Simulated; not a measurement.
Species: Es. Configuration: [Rn] 5f11 7s2.

All-electron calculation, scalar-relativistic Kohn-Sham, LDA (Slater exchange, Perdew-Wang correlation), spin-unpolarised, spherical densities, finite nucleus; Fermi nuclear charge, rms radius 5.85 fm (estimated from 0.836 A^(1/3) + 0.57 fm); hard spherical wall at 1.5 bohr. Program: a radial shooting solver on a logarithmic mesh with Libxc functionals.

Energy parts (Ry):
part                        energy
total                  -67373.0749
kinetic                 82716.5423
electron-nucleus      -175207.7689
Hartree                 26194.7462
exchange-correlation    -1076.5945

Orbitals (lengths in bohr, moments of r in powers of bohr; <r^-3> diverges for s and p1/2; r(90%) holds 90 % of the orbital's charge):
| orbital | occ. | eigenvalue (Ry) | r(90%) | <r^2> | <r^-3> | <r^4> |
|---|---|---|---|---|---|---|
| 1s | 2 | -10191.03 | 0.0228 | 0.0002116 | - | 1.315e-07 |
| 2s | 2 | -1948.253 | 0.0803 | 0.003129 | - | 0.00001733 |
| 2p | 6 | -1571.081 | 0.0799 | 0.002919 | 65250 | 0.00001709 |
| 3s | 2 | -491.5825 | 0.195 | 0.02009 | - | 0.0006105 |
| 3p | 6 | -388.6697 | 0.207 | 0.02223 | 16270 | 0.0007735 |
| 3d | 10 | -308.9638 | 0.195 | 0.01865 | 1682 | 0.0006044 |
| 4s | 2 | -119.6757 | 0.408 | 0.09179 | - | 0.01204 |
| 4p | 6 | -86.30633 | 0.449 | 0.1098 | 4408 | 0.01753 |
| 4d | 10 | -56.07460 | 0.476 | 0.1195 | 419.2 | 0.02188 |
| 4f | 14 | -25.14580 | 0.485 | 0.1154 | 95.54 | 0.02352 |
| 5s | 2 | -18.16807 | 0.842 | 0.3942 | - | 0.2172 |
| 5p | 6 | -8.03998 | 0.965 | 0.5114 | 1032 | 0.3605 |
| 5d | 10 | 1.81102 | 1.08 | 0.6464 | 83.05 | 0.5590 |
| 5f | 11 | 11.69720 | 1.17 | 0.7905 | 15.48 | 0.8018 |
| 6s | 2 | 9.20442 | 1.25 | 0.9812 | - | 1.193 |
| 6p | 6 | 14.94373 | 1.28 | 0.9961 | 740.9 | 1.270 |
| 6d | 0 | 22.15836 | 1.29 | 0.9611 | 95.22 | 1.254 |
| 6f | 0 | 30.68445 | 1.29 | 0.8805 | 27.76 | 1.144 |
| 7s | 2 | 38.95423 | 1.33 | 0.9505 | - | 1.282 |
| 7p | 0 | 46.67347 | 1.33 | 0.9306 | 1156 | 1.254 |

The highest occupied level is 7s at 530.00 eV. The configuration is held as typed, so some empty levels lie below it. Summed over all electrons, <r^2> = 32.89 bohr^2, which gives a Langevin (diamagnetic) susceptibility term of -26.1 x 10^-6 cm^3/mol. The electron density at the nucleus is 1.252e+07 e/bohr^3 (large components only). The density falls to 0.001 e/bohr^3 at r = 1.49 bohr. The pressure on the wall is 279000 GPa.

The run behind this took 0.2 s (wall time) on one thread (processor not recorded).
